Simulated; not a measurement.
A nudged elastic band was laid between two geometries of ClGaH$_{4}$ (6 atoms, charge 0, multiplicity 1).

All numbers below come from an electronic-structure code, RKS PBE-D4/def2-SVP.

* movable images: 9
* climbing image: yes
* spring: 5.0 eV/Å²
* optimiser: quadratic models (default)
* start path: through a guess of the saddle point
* force threshold: 0.05 eV/Å
* iteration limit: 60
* end points: relaxed

First end point:

```xyz
6
Properties=species:S:1:pos:R:3
Ga 0.006 0.182 0.013
H -0.004 0.688 1.519
H 1.380 0.109 -0.763
H -1.365 0.049 -0.762
Cl 0.062 -2.430 0.938
H 0.070 -1.991 2.162
```

Last end point:

```xyz
6
Properties=species:S:1:pos:R:3
Ga 0.023 -0.582 -0.296
H 0.011 0.280 2.089
H 1.429 0.090 -0.488
H -1.411 0.031 -0.477
Cl 0.069 -2.722 0.127
H 0.029 -0.490 2.154
```

(1) What changes between the two ends?

(2) What energy profile does the band end with?

(3) What is the geometry of the highest image?

(4) What are the harmonic wavenumbers there?

Answers

(1) Bonds broken: Ga1–H2, Cl5–H6. Bonds formed: Ga1–Cl5, H2–H6. ClGaH4 becomes ClGaH2 + H2.

(2) The forces met the threshold. The highest image is number 4 of 0 to 10, 7.0 kJ/mol above the first end and 95.8 kJ/mol above the last; the last end lies 88.8 kJ/mol below the first. A vibrational analysis at the climbing image gives one clearly imaginary mode, 470i cm⁻¹: a first-order saddle point. The orbitals stay closed-shell, which can raise the energy where a bond breaks towards radicals; this wasn't checked here.

| image | path coordinate (Å) | energy (kJ/mol) | Ga1–H2 (Å) | Cl5–H6 (Å) | Ga1–Cl5 (Å) |
| --- | --- | --- | --- | --- | --- |
| 0 | 0.00 | 0.0 | 1.59 | 1.30 | 2.77 |
| 1 | 0.32 | 0.9 | 1.59 | 1.30 | 2.77 |
| 2 | 0.63 | 2.1 | 1.60 | 1.32 | 2.79 |
| 3 | 0.95 | 3.4 | 1.63 | 1.35 | 2.74 |
| 4 | 1.26 | 7.0 | 1.69 | 1.48 | 2.58 |
| 5 | 1.52 | -5.2 | 1.79 | 1.69 | 2.46 |
| 6 | 1.77 | -37.5 | 1.93 | 1.93 | 2.34 |
| 7 | 2.03 | -66.0 | 2.09 | 2.18 | 2.25 |
| 8 | 2.28 | -81.3 | 2.26 | 2.44 | 2.21 |
| 9 | 2.54 | -87.4 | 2.40 | 2.72 | 2.19 |
| 10 | 2.79 | -88.8 | 2.54 | 3.01 | 2.18 |

(3) 
```xyz
6
Properties=species:S:1:pos:R:3:forces:R:3
Ga 0.014 -0.076 -0.005 0.00 -0.01 -0.01
H 0.015 0.077 1.675 0.00 0.00 0.01
H 1.441 0.132 -0.611 0.00 0.00 0.00
H -1.424 0.071 -0.604 0.00 0.00 0.00
Cl 0.065 -2.457 0.994 0.00 0.01 0.00
H 0.040 -1.140 1.659 0.00 0.00 0.00
```

(4) 470i, 279, 392, 594, 662, 818, 928, 1015, 1346, 1708, 1956, 1983 cm⁻¹.

The run took 2 min on 1 thread of Arm Neoverse V1 (shared host), peak memory 0.12 GiB.
